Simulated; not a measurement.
Geometry optimisation, RKS r2SCAN-D4/def2-SVP.

Input file:

```yaml
crystal:
  periodic: [false, false, false]
  atoms:
    - { symbol: C, position_ang: [-0.2013, 1.6445, 0.668] }
    - { symbol: "N", position_ang: [-0.2867, 0.2291, 0.6735] }
    - { symbol: As, position_ang: [0.8322, -0.4131, -0.7212] }
    - { symbol: "N", position_ang: [0.3812, -2.2021, -0.4388] }
    - { symbol: H, position_ang: [-0.9209, 2.0765, 1.4287] }
    - { symbol: H, position_ang: [-0.5896, 2.0938, -0.3301] }
    - { symbol: H, position_ang: [0.8072, 2.0508, 0.8688] }
    - { symbol: H, position_ang: [-1.2187, -0.0505, 0.4326] }
    - { symbol: H, position_ang: [0.15024, -0.45655, 1.32202] }
    - { symbol: H, position_ang: [0.6727, -2.7642, -1.2199] }
    - { symbol: H, position_ang: [0.7974, -2.5575, 0.4352] }
basis:
  gaussian: { orbitals: def2-SVP }
hamiltonian:
  xc: r2scan
  dispersion: d4
relax:
  f_tol: 0.02
  max_steps: 50
```

Command:

```bash
$ dft run input.yaml --threads 2 --pin off --max-ram 3072MiB --backend cpu --events-out ev --progress --plain --runs-dir out
```

Q: Where does it end, and by what steps?

A: It converged. After 22 steps the energy has fallen by 1.343 eV; H11 moved furthest, 1.03 Å.

| step | energy less start (eV) | largest force component (eV/Å) | accepted |
| --- | --- | --- | --- |
| 0 | 0.0000 | 3.117 | yes |
| 1 | -0.8952 | 1.209 | yes |
| 2 | -1.1408 | 0.969 | yes |
| 3 | -1.2145 | 1.087 | yes |
| 4 | -1.2639 | 0.493 | yes |
| 5 | -1.2781 | 0.368 | yes |
| 6 | -1.2128 | 1.419 | no |
| 7 | -1.2914 | 0.048 | yes |
| 8 | -1.2906 | 0.154 | no |
| 9 | -1.2940 | 0.029 | yes |
| 10 | -1.2961 | 0.089 | yes |
| 11 | -1.2999 | 0.153 | yes |
| 12 | -1.3038 | 0.382 | yes |
| 13 | -1.3084 | 0.534 | yes |
| 14 | -1.3214 | 0.472 | yes |
| 15 | -1.3321 | 0.455 | yes |
| 16 | -1.3368 | 0.399 | yes |
| 17 | -1.3361 | 0.167 | no |
| 18 | -1.3418 | 0.170 | yes |
| 19 | -1.3411 | 0.120 | no |
| 20 | -1.3425 | 0.020 | yes |
| 21 | -1.3426 | 0.039 | yes |
| 22 | -1.3427 | 0.008 | yes |

```xyz
11
Properties=species:S:1:pos:R:3
C -0.130 1.566 0.788
N -0.644 0.307 0.239
As 0.478 -0.634 -1.292
N 0.768 -2.038 -0.094
H -0.714 1.911 1.660
H -0.160 2.339 0.007
H 0.921 1.413 1.069
H -1.629 0.381 -0.023
H -0.546 -0.481 0.893
H 0.353 -2.934 -0.344
H 1.728 -2.178 0.215
```

Whether the end is a true minimum wasn't checked by a vibrational analysis.

Time of the run: 52 s on 2 threads of Intel(R) Xeon(R) Platinum 8488C (Sapphire Rapids), with other jobs on the host, peak memory 0.21 GiB.
